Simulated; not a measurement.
The gradient vanishes at this geometry of [GaH3]+ (point group C2v).

```xyz
4

Ga     0.3055     0.0000     0.0228
H      1.8141     0.0000     0.1354
H     -1.0598     0.9089    -0.0791
H     -1.0598    -0.9089    -0.0791
```
Charge +1, spin multiplicity 2.

Task: A frequency calculation with frozen-core MP2/def2-TZVP, unrestricted as run follows. What does it show?

Result: First-order saddle, 379i cm⁻¹. Modes (cm⁻¹): 379i, 595, 774, 1195, 1703, 2226. The lowest imaginary mode moves mainly H2, H3, H4. Stepping along it and relaxing lowers the energy by 5.03 kcal/mol: one Ga–H bond breaks, leaving that H loosely attached to a GaH2 unit in a T shape (that point against this one: Ga–H 1.52/2.21 against 1.51/1.64 Å; sorted bond angles differing by up to 53°, perhaps another electronic state), and the point group is then C2v (minimum). At the final point <S²> of the reference = 0.75.
